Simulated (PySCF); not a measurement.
A species of formula C5H10Ge has this rotational fingerprint, computed with PySCF, PBE0-D3(BJ)/def2-SVP geometry optimisation, gas phase:

| Item | Value |
| --- | --- |
| Rotational constants | A = 4294, B = 1998, C = 1683 MHz |
| Dipole components | \|μa\| = 0.32 D, \|μb\| = 0.00 D, \|μc\| = 0.39 D |
| Inertial defect | -70.27 u·Å² |
| κ | -0.76 |

Problem. Which structure is it? (One computed conformer of each.)
A. Ge(CCH)Me3, `[CH3][Ge]([CH3])([CH3])[C]#C`
B. `[CH3][GeH]1[CH2]C=C[CH2]1`
C. `[CH2:1]=[CH:2][GeH:3]1[CH2:4][CH2:5][CH2:6]1` with C1–C2–Ge3–C4 135°, C2–Ge3–C4–C5 133°, Ge3–C4–C5–C6 -22°, C4–C5–C6–Ge3 22°, C2–Ge3–C6–C5 -133°

Solution. B. It is [CH3][GeH]1[CH2]C=C[CH2]1, an asymmetric top, point group Cs. The candidates at the same level (rigid rotor, commonest isotopes):

| SMILES | A (MHz) | B (MHz) | C (MHz) | μa (D) | μb (D) | μc (D) | Δ (u·Å²) | point group | rotor |
| --- | --- | --- | --- | --- | --- | --- | --- | --- | --- |
| [CH3][GeH]1[CH2]C=C[CH2]1 | 4294 | 1998 | 1683 | 0.32 | 0.00 | 0.39 | -70.27 | Cs | asymmetric top |
| C=[CH][GeH]1[CH2]C[CH2]1 | 6705 | 1503 | 1414 | 0.32 | 0.00 | 0.36 | -54.21 | Cs | near-prolate asymmetric top |
| C#[C][Ge]([CH3])([CH3])[CH3] | 2904 | 1808 | 1807 | 0.74 | 0.01 | 0.01 | -173.91 | – | – |

`C#[C][Ge]([CH3])([CH3])[CH3]` has A 32 % too low; `C=[CH][GeH]1[CH2]C[CH2]1` has A 56 % too high. In the right answer the mirror of this Cs structure is the ac plane, so μb vanishes by symmetry. No structure here is proved a minimum.

Time and hardware: 3 timed runs behind this (PBE0-D3(BJ)/def2-SVP geometry optimisation; inputs of 16 atoms) took 38 s to 1.7 min of wall time each, on one thread of Arm Neoverse V1 or Intel Xeon Platinum 8488C (where recorded). Some hosts were shared, so the times are rough.
